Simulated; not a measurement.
Computed with an electronic-structure code on PBE0-D4/def2-TZVP structures; ΔE is electronic, products minus reactants. CBS: MP2 limit from def2 TZ/QZ plus the TZ coupled-cluster correction, frozen cores. Functionals use def2-TZVPP. B3LYP here is the variant with VWN-RPA as its local correlation; programs differ in this. Each species was taken in one conformer, which may not be the lowest.

`OB[Si](F)(F)Cl` + `OCS` → `OBSCO` + `F[SiH](F)Cl`  (cleavage of the B–Si bond)

| species | B3LYP energy (Eh) |
| --- | --- |
| `OB[Si](F)(F)Cl` | -1051.08310 |
| `OCS` | -513.99719 |
| `OBSCO` | -614.80053 |
| `F[SiH](F)Cl` | -950.31950 |

(1) Work out ΔE.

Largest T1 diagnostic among the species: 0.013.

Results:

(1) ΔE = (-614.80053) + (-950.31950) − (-1051.08310) − (-513.99719) = -0.03974 Eh = -104.3 kJ/mol. CCSD(T)/CBS gives -109.0 kJ/mol.

Wall-clock times of runs on species here: CCSD(T)/def2-TZVPP single point (4 runs), 12 s to 2.5 min each. They ran on 2 to 4 threads of Arm Neoverse V2 or Intel Xeon Platinum 8488C (where recorded). Some shared hosts; development build.
